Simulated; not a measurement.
Consider the ligand exchange at a Ga–Cl bond: `[Cl][GaH][Cl]` + `NCN` → `NC[NH][GaH][Cl]` + HCl.

Gas-phase electronic energies from the program, PBE0-D4/def2-TZVP geometries. CCSD(T)/CBS is the MP2 limit (def2-TZVPP, def2-QZVPP) plus CCSD(T) − MP2 in def2-TZVPP, frozen cores. This one scheme is used for every species. DFT in def2-TZVPP. For Ga outer-core shells are correlated without core-valence functions, which leaves a few kJ/mol of doubt a bond. Scalar relativity is left out up to krypton. Each species was taken in one conformer, which may not be the lowest.

`[Cl][GaH][Cl]`:

Cartesian coordinates in Å:
```
Cl 0.171 -2.027 -0.070
Ga 0.154 0.099 0.021
Cl -1.769 0.996 -0.144
H 1.444 0.931 0.193
```

`NCN`:

```xyz
9

N     0.989   -0.369   -0.826
C     0.122    0.496   -0.070
N    -0.715   -0.211    0.893
H     1.465   -1.005   -0.196
H     0.457   -0.935   -1.476
H    -0.449    1.095   -0.793
H     0.742    1.195    0.500
H    -1.143    0.437    1.544
H    -1.467   -0.703    0.424
```

`NC[NH][GaH][Cl]`:

Cartesian coordinates in Å:
```
N -0.218 -1.058 -1.648
C 0.285 -0.946 -0.300
N -0.337 0.051 0.548
Ga 0.419 1.554 1.206
Cl -0.906 2.732 2.419
H -1.179 -1.378 -1.652
H -0.199 -0.156 -2.110
H 1.354 -0.719 -0.357
H 0.201 -1.937 0.159
H -1.296 -0.153 0.788
H 1.875 2.009 0.947
```

HCl:

Cartesian coordinates in Å:
```
Cl -0.115 0.367 -0.511
H 0.115 -0.367 0.511
```

CCSD(T)/CBS gives +14.4 kcal/mol.

Q: Another level gave +14.3 kcal/mol. Which?
A. PBE0/def2-TZVPP
B. CCSD(T)/def2-TZVPP
C. r2SCAN-D4/def2-TZVPP
D. HF/def2-TZVPP

A: B. CCSD(T)/def2-TZVPP 14.3, r2SCAN-D4 16.2, PBE0 17.4, HF/def2-TZVPP 21.0 kcal/mol.

Largest T1 diagnostic among the species: 0.013.

From PBE to PBE0 (25 % exact exchange), in def2-TZVPP and without D4, ΔE moves by +1.2 kcal/mol. In def2-TZVPP, CCSD(T) changes the Hartree–Fock value by −6.7 kcal/mol (the triples alone add −0.7 kcal/mol) and MP2 changes it by −6.8 kcal/mol.

CCSD(T)/CBS has its own doubt, a few kJ/mol and more with outer-core shells, so smaller differences from it don't rank the levels.

Wall times of runs on species here (2 to 11 atoms): CCSD(T)/def2-QZVPP single point, 0.95 s on 2 threads; PBE0-D4/def2-TZVPP single point (4 runs), 0.2 to 3.7 s each on 2 to 4 threads; r2SCAN-D4/def2-TZVPP single point (4 runs), 0.6 to 7 s each on 2 to 4 threads; MP2/def2-QZVPP single point (3 runs), 14 to 24 s each on 2 to 4 threads; CCSD(T)/def2-TZVPP single point (4 runs), 0.25 s to 4.1 min each on 2 to 4 threads; PBE0-D4/def2-TZVP vibrational analysis (3 runs), 1.5 to 65 s each on 2 threads. They ran on Arm Neoverse V1 or Arm Neoverse V2 (where recorded). Some hosts were shared with other jobs. The program was a development build.
